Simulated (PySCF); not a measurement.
Ligand exchange on a metal centre used in film growth or etching (Mo NH2-CH3). Isolated molecules, 0 K electronic values unless said otherwise. One relaxed conformer stands for each flexible species; it need not be the lowest.

The LUMO from two functionals at the same geometries (BP86-D3(BJ)/def2-SVP), both in PySCF: PBE-D3(BJ)/def2-TZVP and TPSSh-D3(BJ)/def2-TZVP. 

```
species                                        PBE-D3(BJ)/def2-TZVP (eV)  TPSSh-D3(BJ)/def2-TZVP (eV)
---------------------------------------------  -------------------------  ---------------------------
0 of 6 NH2 replaced by CH3                                         -2.45                        -2.18
1 of 6 NH2 replaced by CH3                                         -2.46                        -2.12
2 of 6 NH2 replaced by CH3 ([Mo(NH2)4(CH3)2])                      -2.72                        -2.36
3 of 6 NH2 replaced by CH3 ([Mo(NH2)3(CH3)3])                      -3.18                        -2.78
4 of 6 NH2 replaced by CH3 ([Mo(NH2)2(CH3)4])                      -3.36                        -2.95
6 of 6 NH2 replaced by CH3                                         -3.04                        -2.60
```

Over these rows, drawn at random from the members with no instability flagged (it was tested for open shells, ions and some series alone), PBE minus TPSSh-D3(BJ): mean -0.37 eV, from -0.44 eV to -0.28 eV.
